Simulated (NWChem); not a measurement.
|  | SMILES | formula | geometry optimised at |
|---|---|---|---|
| A | COB(F)Cl | CH3BClFO | B3LYP/6-31G* (spherical d) |
| B | FB(Br)F | BBrF2 | PBE0/def2-SVP |
| C | [CH3][Sc]([NH2])[NH2] | CH7N2Sc | PBE0/def2-SVP |
| D | [SiH3][Al]([F])[CH3] | CH6AlFSi | PBE0/def2-SVP |

**Question.** Rank by dipole moment, lowest first, as NWChem gives it at PBE/def2-SVPD. Flexible species stand in one conformer each, which need not be the lowest.

**Answer.** B (0.32 D), C (1.50 D), D (1.85 D), A (2.48 D)
